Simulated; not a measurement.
CH4O2Si, closed shell: relaxation with the reacting distances held.

in.yaml

```yaml
crystal:
  periodic: [false, false, false]
  atoms:
    - {symbol: Si, position_ang: [-0.639600, -0.538700, -0.604900]}
    - {symbol: H, position_ang: [1.026400, 0.130100, -0.305000]}
    - {symbol: H, position_ang: [-0.395700, -0.471000, -2.056400]}
    - {symbol: H, position_ang: [-1.975700, 0.015600, -0.413100]}
    - {symbol: H, position_ang: [-0.350900, -1.814100, 0.014500]}
    - {symbol: O, position_ang: [-0.262700, 0.431600, 1.266900]}
    - {symbol: C, position_ang: [0.841700, 0.785500, 0.910200]}
    - {symbol: O, position_ang: [1.756500, 1.461000, 1.187900]}
basis:
  gaussian: {orbitals: def2-SVP}
hamiltonian: {xc: pbe0, dispersion: d4}
relax: {f_tol: 0.04, max_steps: 150, escape_saddle: false, constraints: [{distance: [0, 5]}, {distance: [1, 6]}, {distance: [0, 1]}]}
```

Run by:

```bash
dft run in.yaml --threads 2 --pin off --events-out ev --progress --plain --max-ram 4352MiB
```

Output of the program:

```
Functional definition: PBE0
  name "PBE0"
  cite "Adamo & Barone, J. Chem. Phys. 110, 6158 (1999) doi:10.1063/1.478522"
  cite "Perdew, Burke & Ernzerhof, Phys. Rev. Lett. 77, 3865 (1996) doi:10.1103/PhysRevLett.77.3865"
  parent pbe
  parameter a = 0.25
  parameter kappa = 0.804
  parameter beta = 0.06672455060314922
  exchange = (1 - a)*pbe_x(kappa = kappa, mu = beta*pi^2/3) + a*exact_x
  correlation = pbe_c(beta = beta)
835 factors; integrals over basis functions are off by at most 4.4e-4 eV
mean field evaluation 1: about -13052.4951 eV, gradient 4.8e1 eV
mean field evaluation 2: about -13039.8573 eV, gradient 9.3e1 eV
mean field evaluation 4: about -13056.5297 eV, gradient 8.1e0 eV
mean field evaluation 8: about -13056.6734 eV, gradient 9.3e-2 eV
mean field -13056.67344323 eV, -479.8238989076 hartree, gradient 2.8e-5 eV, S^2 0.000000; 0 other end points of the search recorded, 0 dependent functions left out
the calculation of the forces begins
reference -13056.67346344 eV, -479.8238996503 hartree; 20, 20 occupied and 60, 60 virtual orbitals, 835 factors
relax step   1: F+E_penalty+E_count = -13056.78343128 eV  Δ(F+E_penalty+E_count) = +0.000e0 eV  max|allowed force component| = 1.667e0 eV/Å  Δτ_max = 0.0000 Å  (26 SCF iters, accepted)
  distance Si 0 - O 5 held at 2.141768 Å   reaction = +8.1594e-1 eV/Å
  distance H 1 - C 6 held at 1.392973 Å   reaction = +5.6976e-1 eV/Å
  distance Si 0 - H 1 held at 1.820107 Å   reaction = +7.3969e-1 eV/Å
relax step   2: F+E_penalty+E_count = -13056.89108912 eV  Δ(F+E_penalty+E_count) = -1.077e-1 eV  max|allowed force component| = 7.472e-1 eV/Å  Δτ_max = 0.1241 Å  (29 SCF iters, accepted)
  distance Si 0 - O 5 held at 2.141768 Å   reaction = +8.4929e-1 eV/Å
  distance H 1 - C 6 held at 1.392973 Å   reaction = +7.0562e-1 eV/Å
  distance Si 0 - H 1 held at 1.820107 Å   reaction = +4.8537e-1 eV/Å
relax step   3: F+E_penalty+E_count = -13056.88356865 eV  Δ(F+E_penalty+E_count) = +7.520e-3 eV  max|allowed force component| = 5.829e-1 eV/Å  Δτ_max = 0.0418 Å  (30 SCF iters, rejected (line search))
  distance Si 0 - O 5 held at 2.141768 Å   reaction = +9.5825e-1 eV/Å
  distance H 1 - C 6 held at 1.392973 Å   reaction = +7.1741e-1 eV/Å
  distance Si 0 - H 1 held at 1.820107 Å   reaction = +3.9850e-1 eV/Å
relax step   4: F+E_penalty+E_count = -13056.89870483 eV  Δ(F+E_penalty+E_count) = -7.616e-3 eV  max|allowed force component| = 1.730e-1 eV/Å  Δτ_max = 0.0205 Å  (31 SCF iters, accepted)
  distance Si 0 - O 5 held at 2.141768 Å   reaction = +9.3223e-1 eV/Å
  distance H 1 - C 6 held at 1.392973 Å   reaction = +7.1605e-1 eV/Å
  distance Si 0 - H 1 held at 1.820107 Å   reaction = +4.1690e-1 eV/Å
relax step   5: F+E_penalty+E_count = -13056.90887605 eV  Δ(F+E_penalty+E_count) = -1.017e-2 eV  max|allowed force component| = 2.456e-1 eV/Å  Δτ_max = 0.1000 Å  (29 SCF iters, accepted)
  distance Si 0 - O 5 held at 2.141768 Å   reaction = +1.2592e0 eV/Å
  distance H 1 - C 6 held at 1.392973 Å   reaction = +8.5706e-1 eV/Å
  distance Si 0 - H 1 held at 1.820107 Å   reaction = +1.3799e-1 eV/Å
relax step   6: F+E_penalty+E_count = -13056.91228574 eV  Δ(F+E_penalty+E_count) = -3.410e-3 eV  max|allowed force component| = 8.750e-1 eV/Å  Δτ_max = 0.1447 Å  (29 SCF iters, accepted)
  distance Si 0 - O 5 held at 2.141768 Å   reaction = +1.6662e0 eV/Å
  distance H 1 - C 6 held at 1.392973 Å   reaction = +9.9361e-1 eV/Å
  distance Si 0 - H 1 held at 1.820107 Å   reaction = -2.4538e-1 eV/Å
relax step   7: F+E_penalty+E_count = -13056.97174013 eV  Δ(F+E_penalty+E_count) = -5.945e-2 eV  max|allowed force component| = 1.446e-1 eV/Å  Δτ_max = 0.2004 Å  (29 SCF iters, accepted)
  distance Si 0 - O 5 held at 2.141768 Å   reaction = +1.9958e0 eV/Å
  distance H 1 - C 6 held at 1.392973 Å   reaction = +1.4104e0 eV/Å
  distance Si 0 - H 1 held at 1.820107 Å   reaction = -4.0366e-1 eV/Å
relax step   8: F+E_penalty+E_count = -13056.99248106 eV  Δ(F+E_penalty+E_count) = -2.074e-2 eV  max|allowed force component| = 1.639e-1 eV/Å  Δτ_max = 0.1343 Å  (30 SCF iters, accepted)
  distance Si 0 - O 5 held at 2.141768 Å   reaction = +2.3527e0 eV/Å
  distance H 1 - C 6 held at 1.392973 Å   reaction = +1.5748e0 eV/Å
  distance Si 0 - H 1 held at 1.820107 Å   reaction = -6.1297e-1 eV/Å
relax step   9: F+E_penalty+E_count = -13056.99350959 eV  Δ(F+E_penalty+E_count) = -1.029e-3 eV  max|allowed force component| = 2.178e-2 eV/Å  Δτ_max = 0.0255 Å  (31 SCF iters, accepted)
  distance Si 0 - O 5 held at 2.141768 Å   reaction = +2.2809e0 eV/Å
  distance H 1 - C 6 held at 1.392973 Å   reaction = +1.5872e0 eV/Å
  distance Si 0 - H 1 held at 1.820107 Å   reaction = -5.3914e-1 eV/Å
Total energy: -13056.99352940 eV, -479.8356618573 hartree
Atom 0 at    -0.699001    -0.528977    -0.521085 Å, force    -0.136443     1.459816     1.510294 eV/Å
Atom 1 at     1.044458    -0.134901    -0.177799 Å, force     0.363895     1.200560     1.230563 eV/Å
Atom 2 at    -0.328746    -0.097106    -1.894438 Å, force    -0.003818     0.005578    -0.002236 eV/Å
Atom 3 at    -2.175186    -0.400178    -0.345703 Å, force     0.000880     0.003177     0.005077 eV/Å
Atom 4 at    -0.273667    -1.898317    -0.129658 Å, force    -0.004456    -0.003456     0.002770 eV/Å
Atom 5 at    -0.352252     0.949121     0.989598 Å, force    -0.391053    -1.567397    -1.602450 eV/Å
Atom 6 at     0.896606     0.825884     0.819901 Å, force     0.182231    -1.101666    -1.149000 eV/Å
Atom 7 at     1.887789     1.284475     1.259284 Å, force    -0.011235     0.003388     0.004983 eV/Å
Dipole moment:    -0.279381    -0.469984    -0.475025 e Å

[the SCF lines of later steps are left out]
```

The lines “mean field evaluation” count trial sets of orbitals through the whole run, from several starts and some on an approximate energy, so they need not fall steadily or lie above the final value.

Hardware: 2 CPU threads of an Arm Neoverse V1, shared host. Wall time about 15 s.
